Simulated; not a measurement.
BGeH5OSi, SMILES `[GeH3][SiH]1BO1`. Total charge 0; spin multiplicity 1.

```xyz
9

Ge   -1.4443    0.2660   -0.7768
Si    0.8297    0.2940   -0.1000
B     1.4952   -0.3479    1.5672
O     1.3347   -1.2502    0.5949
H    -1.6521   -0.6381   -2.0034
H    -2.3187   -0.2416    0.3793
H    -1.8822    1.6938   -1.1440
H     1.7517    0.6727   -1.2034
H     1.8861   -0.4487    2.6862
```

Question: What are the harmonic wavenumbers in cm⁻¹ at PBE0-D4/def2-TZVP (finite differences of forces, unscaled)? (An estimate is asked.)

Answer: Computed: 77, 131, 174, 335, 457, 467, 554, 618, 728, 742, 766, 816, 877, 881, 973, 1340, 2143, 2151, 2161, 2211, 2688.

Question: Is this a minimum?

Answer: Yes, all 21 modes are real.

Question: Give the ideal-gas thermochemistry at 298.15 K and 1 bar (rigid rotor, harmonic oscillator; point group C1, symmetry number 1).

Answer: Zero-point energy 127.3 kJ/mol; H(298) − E = 147.3 kJ/mol; entropy 342.3 J/(mol·K), of which translation 169.8, rotation 112.2, vibration 60.3; G(298) − E = 45.2 kJ/mol. Modes under 100 cm⁻¹ are hindered rotations or soft bends, so the harmonic entropy is rough.

Question: And at 400, 500, 600, 800 and 1000 K?

Answer: 
| T (K) | H − E (kJ/mol) | S (J/mol/K) | G − E (kJ/mol) |
| --- | --- | --- | --- |
| 400 | 158.8 | 375.3 | 8.6 |
| 500 | 171.7 | 404.1 | -30.4 |
| 600 | 185.8 | 429.8 | -72.1 |
| 800 | 216.9 | 474.4 | -162.6 |
| 1000 | 250.7 | 512.1 | -261.4 |

Wall-clock times of runs on this molecule (9 atoms): PBE0-D4/def2-TZVP relaxation, 17 s; PBE0-D4/def2-TZVP vibrational analysis, 37 s. They ran on 4 threads of AMD EPYC 9R45. The hosts were shared, and the program was a development build.
